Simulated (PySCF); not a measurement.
An unknown gives this computed stick spectrum. Computed, not measured: PySCF 2.14.0, density-fitted response routines, TDDFT CAM-B3LYP/def2-SVPD, vertical, gas phase, core orbitals frozen in the response, def2 core potentials past Kr. Geometries: PBE0-D3(BJ)/def2-SVP, one conformer each. Atoms past krypton carry core potentials; spin–orbit coupling is left out.

```json
{"state": "S1", "λ (nm)": "293.3", "f": "0.0008"}
{"state": "S2", "λ (nm)": "287.5", "f": "0.0001"}
{"state": "S3", "λ (nm)": "224.8", "f": "0.092"}
{"state": "S4", "λ (nm)": "222.5", "f": "0.103"}
{"state": "S5", "λ (nm)": "187.4", "f": "0.016"}
{"state": "S6", "λ (nm)": "186.7", "f": "0.0089"}
{"state": "S7", "λ (nm)": "183.3", "f": "0.0006"}
{"state": "S8", "λ (nm)": "180.6", "f": "0.0014"}
{"state": "S9", "λ (nm)": "169.2", "f": "0.107"}
{"state": "S10", "λ (nm)": "167.9", "f": "0.253"}
```

Task: Which structure fits?
A. `[SiH3]C1CCCC1`
B. `C/C=C(\C)C[SiH3]`
C. `C([C@H]1C[SiH2]1)(C)C`
D. `CCC[C@@H]1C[SiH2]1`
E. `C[CH2][In]([CH2]C)[CH2]C`

Result: E. Its S1, at 4.23 eV, is the lowest among the candidates; the nearest of the others has S1 at 6.09 eV. S1 is HOMO→LUMO (98%). Löwdin shares by element: HOMO carbon 55% or more, indium 17% (atoms not listed hold the other 28%); LUMO indium 59%, carbon 21% or more (atoms not listed hold the other 20%). At the same level the other candidates give, for their lowest levels:
- `[SiH3]C1CCCC1`: 157 nm (f 0.025); 146 nm (f 0.001); 145 nm (f 0.024); 144 nm (f 0.014); 142 nm (f 0.118); T1 7.57 eV; HOMO -9.65, LUMO 1.21 eV
- `CCC[C@@H]1C[SiH2]1`: 198 nm (f 0.219); 197 nm (f 0.000); 182 nm (f 0.018); 179 nm (f 0.032); 174 nm (f 0.003); T1 4.92 eV; HOMO -7.92, LUMO 1.17 eV
- `CC(C)[C@H]1C[SiH2]1`: 197 nm (f 0.187); 195 nm (f 0.024); 182 nm (f 0.014); 179 nm (f 0.037); 174 nm (f 0.002); T1 4.93 eV; HOMO -7.95, LUMO 1.15 eV
- `C/C=C(\C)C[SiH3]`: 204 nm (f 0.038); 194 nm (f 0.342); 182 nm (f 0.011); 176 nm (f 0.021); 173 nm (f 0.042); T1 3.93 eV; HOMO -7.74, LUMO 1.12 eV
Triplets come from the Tamm–Dancoff approximation.


Timing: 5 timed runs behind this (TDDFT CAM-B3LYP/def2-SVPD; inputs of 18 to 22 atoms) took 2.8 to 7.1 min of wall time each (median 3.9 min), on one thread of various Arm Neoverse and Intel Xeon processors. The hosts were shared with other jobs.
